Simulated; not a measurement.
Reaction (formal exchange of groups at the Se–Al bond): `C[Se][AlH][Br]` + `C[Se][SiH2][Se]C` → `C[Se][SiH]([Se]C)[Se]C` + `[AlH2][Br]`

Calculated with an electronic-structure code (gas phase, PBE0-D4/def2-TZVP geometries, no zero-point term in ΔE). CBS: MP2 limit from def2 TZ/QZ plus the TZ coupled-cluster correction, frozen cores. Functionals use def2-TZVPP. For Br, Se outer-core shells are correlated without core-valence functions, which leaves a few kJ/mol of doubt a bond. Scalar relativity is left out up to krypton. One conformer a species, not always the lowest.

CCSD(T)/CBS gives +43.3 kJ/mol.

Problem. Another level gave +39.1 kJ/mol. Which?
A. HF/def2-TZVPP
B. MP2/def2-TZVPP
C. ωB97X-V/def2-TZVPP
D. r2SCAN/def2-TZVPP

Solution. B. MP2/def2-TZVPP 39.1, r2SCAN 49.6, ωB97X-V 43.9, HF/def2-TZVPP 58.9 kJ/mol.

Largest T1 diagnostic among the species: 0.010.

The D4 term adds −13.8 kJ/mol with B3LYP and −8.0 kJ/mol with PBE0; it sums over pairs of atoms, weighted by their polarisabilities, and B3LYP, whose exchange is more repulsive, gets the larger term. In def2-TZVPP, CCSD(T) changes the Hartree–Fock value by −13.8 kJ/mol (the triples alone add −2.6 kJ/mol) and MP2 changes it by −19.7 kJ/mol.

CCSD(T)/CBS has its own doubt, a few kJ/mol and more with outer-core shells, so smaller differences from it don't rank the levels.

B3LYP here is the variant with VWN-RPA as its local correlation; programs differ in this.

Wall times of runs on species here (4 to 17 atoms): PBE0-D4/def2-TZVPP single point (4 runs), 1.7 to 4 s each on 2 to 4 threads, plus one NVIDIA H100 GPU for 2 of the runs; PBE0-D4/def2-TZVP vibrational analysis (2 runs), 37 s to 2.4 min each on 2 to 4 threads. They ran on AMD EPYC 7R13 or Arm Neoverse V2. The hosts and some GPUs were shared with other jobs. The program was a development build.
